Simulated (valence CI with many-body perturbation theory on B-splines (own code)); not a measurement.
The numbers below are computed, except where a source is named.
## Ladder of approximations for Cf XXXIII

Level of theory: valence CI with perturbative core correlation (CI+MBPT): six valence electrons over a frozen Dirac-Fock core [Kr] 4d10 4f14, a basis of 9 s, 9 p, 8 d, 6 f, 3 g, 1 h functions for each j, with the one-electron correlation potential Σ1 (screened to all orders), the two-electron term Σ2, the three-electron term Σ3, Breit, model QED; selected single and double excitations, second order for the rest, scaled by the run's own slope (own B-spline code, finite nucleus).

The last digits are not significant, and no measured levels were compared; by estimate large intervals hold to a few tenths of a per cent, small ones and those within an open d or f shell to about a per cent. Among the levels kept, up to 320 cm⁻¹ of a level comes from second order outside the variational space, and about a tenth of that is noise between levels of different J, which matters for small intervals. The list stops below the first excitations out of the core.

Each rung adds one term. CI alone is the Dirac-Coulomb CI over the frozen core; QED comes last and gives the full result, which names the levels. Energies are above (5s^2 5p1/2^2 5p3/2^2) J=2 on the same rung, in cm⁻¹.

Levels are named by their leading jj configuration (3d3/2^4 stands for four electrons in 3d with j = 3/2), which in mixed levels can hold well under half, so a name can repeat and another be missing.

| Level | CI alone |
| --- | --- |
| (5s^2 5p1/2^2 5p3/2^2) J=0 | 51042 |
| (5s^2 5p1/2 5p3/2^3) J=1 | 831327 |
| (5s^2 5p1/2 5p3/2^3) J=2 | 856302 |
| (5s^2 5p1/2^2 5p3/2 5d3/2) J=2 | 980226 |
| (5s^2 5p1/2^2 5p3/2 5d3/2) J=0 | 995501 |
| (5s^2 5p1/2^2 5p3/2 5d3/2) J=1 | 999680 |
| (5s^2 5p1/2^2 5p3/2 5d3/2) J=3 | 1002110 |
| (5s^2 5p1/2^2 5p3/2 5d5/2) J=4 | 1138940 |
| (5s^2 5p1/2^2 5p3/2 5d5/2) J=2 | 1158690 |
| (5s^2 5p1/2^2 5p3/2 5d5/2) J=3 | 1224130 |
| (5s^2 5p1/2^2 5p3/2 5d5/2) J=1 | 1241710 |
| (5s 5p1/2^2 5p3/2^3) J=2 | 1499030 |
| (5s 5p1/2^2 5p3/2^3) J=1 | 1570540 |
| (5s^2 5p3/2^4) J=0 | 1708200 |

What do these energies become with core correlation, Breit and QED?

(5s^2 5p1/2^2 5p3/2^2) J=0 49384 (-1658); (5s^2 5p1/2 5p3/2^3) J=1 834640 (+3313); (5s^2 5p1/2 5p3/2^3) J=2 858621 (+2319); (5s^2 5p1/2^2 5p3/2 5d3/2) J=2 980618 (+391); (5s^2 5p1/2^2 5p3/2 5d3/2) J=0 995366 (-135); (5s^2 5p1/2^2 5p3/2 5d3/2) J=1 999000 (-680); (5s^2 5p1/2^2 5p3/2 5d3/2) J=3 1002000 (-112); (5s^2 5p1/2^2 5p3/2 5d5/2) J=4 1138810 (-130); (5s^2 5p1/2^2 5p3/2 5d5/2) J=2 1156850 (-1844); (5s^2 5p1/2^2 5p3/2 5d5/2) J=3 1215810 (-8318); (5s^2 5p1/2^2 5p3/2 5d5/2) J=1 1235190 (-6518); (5s 5p1/2^2 5p3/2^3) J=2 1498090 (-940); (5s 5p1/2^2 5p3/2^3) J=1 1564650 (-5892); (5s^2 5p3/2^4) J=0 1713150 (+4946).

How does the ionisation energy move along the ladder, and which term matters most?

CI alone 1077.5, + Σ1 1079.7, + Σ2 1080.8, + Σ3 1080.5, + Breit 1079.6, + QED 1079.5 eV. The largest step is Σ1, 2.2 eV. NIST lists 1090 ± 50 eV (theoretical).

Run time: the calculation behind this took 7 min of wall time on one thread of Intel Xeon at 2.3 GHz. The host was shared, so the time is rough.
